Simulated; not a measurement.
The tin ion Sn+, configuration [Kr] 4d10 5s2 5p1. Calculated with a radial shooting solver on a logarithmic mesh with Libxc functionals: Dirac Kohn-Sham, PBE, spin-unpolarised, spherical densities, finite nucleus; open shells fill j = l - 1/2 first; Fermi nuclear charge, rms radius 4.6519 fm.

Normalised radial functions P(r) = r R(r) (large component), r in bohr:

| r | 4p3/2 | 4d3/2 | 5p1/2 |
|---|---|---|---|
| 0.002086 | 0.0028 | 0.0000 | 0.0018 |
| 0.002409 | 0.0037 | 0.0000 | 0.0022 |
| 0.002782 | 0.0049 | 0.0001 | 0.0027 |
| 0.003239 | 0.0065 | 0.0001 | 0.0033 |
| 0.00374 | 0.0085 | 0.0001 | 0.0041 |
| 0.00432 | 0.0111 | 0.0002 | 0.0051 |
| 0.004989 | 0.0145 | 0.0002 | 0.0063 |
| 0.005761 | 0.0189 | 0.0003 | 0.0079 |
| 0.006707 | 0.0249 | 0.0005 | 0.0099 |
| 0.007746 | 0.0321 | 0.0008 | 0.0124 |
| 0.008946 | 0.0414 | 0.0011 | 0.0154 |
| 0.01033 | 0.0530 | 0.0016 | 0.0192 |
| 0.01203 | 0.0685 | 0.0024 | 0.0240 |
| 0.01389 | 0.0867 | 0.0036 | 0.0296 |
| 0.01604 | 0.1089 | 0.0052 | 0.0364 |
| 0.01853 | 0.1356 | 0.0075 | 0.0443 |
| 0.0214 | 0.1672 | 0.0109 | 0.0535 |
| 0.02491 | 0.2058 | 0.0160 | 0.0646 |
| 0.02877 | 0.2470 | 0.0229 | 0.0761 |
| 0.03322 | 0.2914 | 0.0326 | 0.0883 |
| 0.03837 | 0.3369 | 0.0458 | 0.1003 |
| 0.04431 | 0.3801 | 0.0637 | 0.1112 |
| 0.05158 | 0.4178 | 0.0890 | 0.1199 |
| 0.05957 | 0.4394 | 0.1203 | 0.1234 |
| 0.0688 | 0.4393 | 0.1599 | 0.1203 |
| 0.07945 | 0.4093 | 0.2085 | 0.1083 |
| 0.09176 | 0.3420 | 0.2656 | 0.0856 |
| 0.1068 | 0.2257 | 0.3335 | 0.0492 |
| 0.1234 | 0.0736 | 0.4009 | 0.0038 |
| 0.1425 | -0.1103 | 0.4649 | -0.0489 |
| 0.1645 | -0.3074 | 0.5165 | -0.1029 |
| 0.19 | -0.4897 | 0.5443 | -0.1497 |
| 0.2212 | -0.6276 | 0.5343 | -0.1802 |
| 0.2555 | -0.6696 | 0.4752 | -0.1809 |
| 0.2951 | -0.5980 | 0.3602 | -0.1477 |
| 0.3408 | -0.4035 | 0.1884 | -0.0800 |
| 0.3935 | -0.1016 | -0.0317 | 0.0147 |
| 0.4581 | 0.2880 | -0.2960 | 0.1265 |
| 0.5291 | 0.6609 | -0.5488 | 0.2212 |
| 0.6111 | 0.9712 | -0.7730 | 0.2816 |
| 0.7057 | 1.1645 | -0.9395 | 0.2891 |
| 0.815 | 1.2142 | -1.0276 | 0.2351 |
| 0.9488 | 1.1209 | -1.0296 | 0.1162 |
| 1.096 | 0.9349 | -0.9558 | -0.0384 |
| 1.265 | 0.7070 | -0.8294 | -0.2107 |
| 1.461 | 0.4849 | -0.6751 | -0.3767 |
| 1.701 | 0.2918 | -0.5073 | -0.5223 |
| 1.965 | 0.1614 | -0.3622 | -0.6165 |
| 2.269 | 0.0793 | -0.2412 | -0.6591 |
| 2.621 | 0.0341 | -0.1487 | -0.6483 |
| 3.027 | 0.0126 | -0.0839 | -0.5895 |
| 3.523 | 0.0037 | -0.0411 | -0.4899 |
| 4.069 | 0.0009 | -0.0186 | -0.3789 |
| 4.699 | 0.0002 | -0.0073 | -0.2691 |
| 5.427 | 0.0000 | -0.0025 | -0.1735 |
| 6.268 | 0.0000 | -0.0007 | -0.1001 |
| 7.297 | 0.0000 | -0.0001 | -0.0487 |
| 8.427 | 0.0000 | 0.0000 | -0.0213 |
| 9.732 | 0.0000 | 0.0000 | -0.0079 |

4p3/2: eigenvalue -95.130 eV, 2 radial nodes at r = 0.131, 0.410 bohr, <r> = 0.895 bohr, 90 % of the charge inside 1.32 bohr. 4d3/2: eigenvalue -34.251 eV, 1 radial node at r = 0.386 bohr, <r> = 1.09 bohr, 90 % of the charge inside 1.69 bohr. 5p1/2: eigenvalue -10.559 eV, 3 radial nodes at r = 0.125, 0.386, 1.06 bohr, <r> = 2.84 bohr, 90 % of the charge inside 4.25 bohr.

Cost: the run behind this took 0.19 s on one thread (processor not recorded).
